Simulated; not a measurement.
A further run on Al(PH3)Et3 (C₆H₁₈AlP).

```yaml
crystal:
  periodic: [false, false, false]
  atoms:
    - {symbol: Al, position_ang: [0.008578, 0.002042, -0.512821]}
    - {symbol: P, position_ang: [-0.031280, -0.008686, 2.077427]}
    - {symbol: H, position_ang: [-1.158969, 0.514881, 2.764806]}
    - {symbol: H, position_ang: [0.971152, 0.691760, 2.800505]}
    - {symbol: H, position_ang: [0.059368, -1.241782, 2.776991]}
    - {symbol: C, position_ang: [1.983004, -0.086859, -0.744553]}
    - {symbol: C, position_ang: [2.675616, -1.323140, -0.156668]}
    - {symbol: H, position_ang: [2.449321, 0.833883, -0.341704]}
    - {symbol: H, position_ang: [2.188370, -0.039863, -1.833730]}
    - {symbol: H, position_ang: [3.765288, -1.341885, -0.339297]}
    - {symbol: H, position_ang: [2.543499, -1.389602, 0.939839]}
    - {symbol: H, position_ang: [2.265001, -2.258640, -0.573773]}
    - {symbol: C, position_ang: [-0.894969, 1.754844, -0.780591]}
    - {symbol: C, position_ang: [-0.189170, 2.977103, -0.179476]}
    - {symbol: H, position_ang: [-1.936661, 1.699378, -0.407110]}
    - {symbol: H, position_ang: [-1.007465, 1.902564, -1.874329]}
    - {symbol: H, position_ang: [-0.712757, 3.928523, -0.383692]}
    - {symbol: H, position_ang: [-0.098024, 2.903088, 0.920639]}
    - {symbol: H, position_ang: [0.838069, 3.087500, -0.567112]}
    - {symbol: C, position_ang: [-1.050396, -1.657877, -0.799858]}
    - {symbol: C, position_ang: [-2.478879, -1.651575, -0.240370]}
    - {symbol: H, position_ang: [-0.494293, -2.530542, -0.403912]}
    - {symbol: H, position_ang: [-1.090505, -1.836623, -1.894083]}
    - {symbol: H, position_ang: [-3.035709, -2.581948, -0.453578]}
    - {symbol: H, position_ang: [-2.492535, -1.526708, 0.858928]}
    - {symbol: H, position_ang: [-3.075666, -0.819817, -0.652497]}
basis:
  gaussian: {orbitals: STO-3G, fitting: {mean_field: cc-pVTZ-jkfit}, final_grid: {core_spheres: 20, valence_spheres: 16, degree: 47}}
magnetization: {spin_polarized: true, initial_magnetization: 2}
hamiltonian: {xc: {name: rPW86-PBE}, dispersion: d3bj}
scf: {lower_state_search: off}
```

```sh
$ dft run in.yaml --threads 4 --pin off --events-out ev --progress --plain --max-ram 6963MiB
```

Shortened log:

```
Functional definition: rPW86-PBE
1256 factors; integrals over basis functions are off by at most 1.1e-3 eV
mean field evaluation 1: about -22154.3285 eV, gradient 2.6e1 eV
mean field evaluation 2: about -22106.4627 eV, gradient 7.2e1 eV
mean field evaluation 4: about -22159.8210 eV, gradient 2.0e1 eV
mean field evaluation 8: about -22161.8464 eV, gradient 1.1e1 eV
mean field evaluation 16: about -22163.1508 eV, gradient 1.2e-2 eV
mean field -22163.15080279 eV, -814.4807692795 hartree, gradient 3.0e-6 eV, S^2 2.001308; 0 other end points of the search recorded, 0 dependent functions left out
reference -22163.15092428 eV, -814.4807737439 hartree; 42, 40 occupied and 24, 26 virtual orbitals, 1256 factors
Total energy: -22163.85269082 eV, -814.5065631886 hartree
Checks for a lower state left out: stability, starts, cluster_reference, orbital_swaps, neighbouring_geometries, increment
```

It took 3.7 s on 4 threads of Intel Xeon Platinum 8259CL on a shared host.
